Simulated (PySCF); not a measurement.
C4H8OSi, SMILES OCCC#C[SiH3].

Geometry optimised at PBE0-D3(BJ)/def2-SVP. This is a generated structure with no PubChem entry under its InChIKey; it may be hypothetical. The values are those of a single conformer.

Two levels are set side by side: TDDFT-PBE/def2-SVPD (PySCF) and TDDFT-PBE0/def2-SVPD (PySCF). Vertical, same geometry. The lowest singlet is HOMO→LUMO+1 77 %, HOMO−1→LUMO 12 % with PBE and HOMO−1→LUMO 56 %, HOMO→LUMO+1 26 % with the other functional; states are paired by order. Differences are taken from unrounded values.

```
quantity                              TDDFT-PBE
------------------------------------  ---------
lowest singlet excitation (eV)             5.62
lowest triplet excitation (TDA) (eV)       4.81
```

Task: These are the TDDFT-PBE values. What does TDDFT-PBE0 give? (Estimate from the structure and the level; the computed values follow.)

Result: 
| quantity | TDDFT-PBE0 | TDDFT-PBE minus TDDFT-PBE0 |
|---|---|---|
| lowest singlet excitation (eV) | 5.87 | -0.24 |
| lowest triplet excitation (TDA) (eV) | 4.80 | 0.01 |

A lower first singlet is the usual sign of a functional without exact exchange. Differences between two approximate levels are no errors against the true value.

Rough cost on one machine, each run with all the roots and properties that it gave: TDDFT-PBE0 against TDDFT-PBE about 4 times.
